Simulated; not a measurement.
Results of a calculation; reference values are marked as such.
Q: Species: the hassium ion Hs3+. Configuration: [Rn] 5f14 6d4 7s1 (the NIST ground configuration). Level of theory: scalar-relativistic Kohn-Sham, exchange-only LDA, spin-polarised, spherical densities, point nucleus; open shells are filled with parallel spins first (spin-orbit coupling, left out, can overturn this in heavy ions) (a radial shooting solver on a logarithmic mesh with Libxc functionals). Some entries of the table are withheld. Estimate them.

orbital,occ.,eigenvalue (hartree),<r> (bohr)
1s up,1,-6433.370,0.01045
1s down,1,-6433.369,0.01045
2s up,1,-1287.467,0.04389
2s down,1,-1287.462,0.04389
2p up,3,-986.5981,0.04360
2p down,3,-986.5936,0.04360
3s up,1,-341.9321,0.1143
3s down,1,-341.9298,0.1143
3p up,3,-261.3676,0.1232
3p down,3,-261.3653,0.1232
3d up,5,-209.7479,0.1133
3d down,5,-209.7445,0.1133
4s up,1,-96.18813,0.2443
4s down,1,-96.18383,0.2443
4p up,3,-70.13986,0.2722
4p down,3,-70.13559,0.2722
4d up,5,-50.49109,0.2810
4d down,5,-50.48623,0.2810
4f up,7,-31.67062,0.2680
4f down,7,-31.66610,0.2680
5s up,1,-24.71551,0.4857
5s down,1,-24.70637,0.4857
5p up,3,-16.13949,0.5601
5p down,3,-16.13055,0.5601
5d up,5,-9.12031,0.6373
5d down,5,-9.10960,0.6368
6s up,1,-5.02209,1.022
6s down,1,-4.97186,1.015
6p up,3,-2.87360,1.287
6p down,3,-2.77805,1.269
5f up,7,-2.69594,0.8035
5f down,7,-2.67037,0.7966
6d up,4,-1.26415,(1)
7s up,1,-1.25699,2.357
6d down,0,-1.11055,(2)
7s down,0,-1.08403,2.392
7p up,0,-0.81839,(3)
7p down,0,-0.67935,(4)
6f up,0,(5),3.817
6f down,0,(6),4.992

A: 
(1) 6d up <r> (bohr): 1.818
(2) 6d down <r> (bohr): 1.791
(3) 7p up <r> (bohr): 3.046
(4) 7p down <r> (bohr): 3.249
(5) 6f up eigenvalue (hartree): -0.40062
(6) 6f down eigenvalue (hartree): -0.30814

The calculation behind this took 0.44 s of wall time on one thread (processor not recorded).
